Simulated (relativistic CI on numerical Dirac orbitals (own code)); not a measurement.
Radial Dirac CI calculation of Rn⁷⁺.

Command:

```sh
python run_levels.py task.json out
```

Input:

```
atom Rn  Z=86  charge=7  electrons=79
nucleus A=222  rms_radius_fm=5.6915
hamiltonian dirac-coulomb  breit=off  qed=on  c_scale=1
orbitals kli  potential=per-configuration
slater_scale 1
correlation none
mixing on
grid step=0.0125 r_max=32.4
scf mixing=0.05 start=green max_iterations=150 tolerance=2e-08 node_fill=0.05
configurations
  [Xe] 4f14 5d10 6s
end
```

Output:

```
SCF 1: [Xe] 4f14 5d10 6s
 iter      energy (Ha)   residual   last orbital (Ha)
    1    -23460.453301   5.08e+00     -6.89681
    2    -23479.582110   4.73e+00     -6.60093
    3    -23586.145154   9.44e-01     -3.91844
    4    -23589.895084   4.84e-01     -4.13354
    5    -23590.843983   1.34e-01     -3.80493
    6    -23590.882365   1.97e-02     -3.78200
    7    -23590.865131   5.85e-02     -3.77280
    8    -23590.891604   9.36e-03     -3.77492
    9    -23590.891105   4.16e-03     -3.77240
   10    -23590.890600   7.03e-04     -3.76946
   11    -23590.890659   3.66e-04     -3.76934
   12    -23590.890718   1.73e-05     -3.76932
   13    -23590.890715   1.09e-06     -3.76932
   14    -23590.890715   1.11e-07     -3.76932
   15    -23590.890715   9.03e-08     -3.76932
   16    -23590.890715   2.75e-09     -3.76932
orbital energies (Ha): 4f5/2 -11.4827  4f7/2 -11.2245  5s -10.6713  5p1/2 -8.8670  5p3/2 -7.6698  5d3/2 -5.0559  5d5/2 -4.8878  6s -3.7693
configuration averages (Ha): Dirac-Coulomb, Breit, QED
  6s                          -23590.890715    0.000000   20.391795
levels: no., configuration, term, J, E (cm-1), weight
   1 6s                     2S   1/2              0.0  1.00
lowest total energy -23570.498920 Ha
end: converged
```

Against the reference input this run has: Breit term off, SCF mixing 0.05. The reference run ends at -23541.135460 Ha with Breit and QED terms.
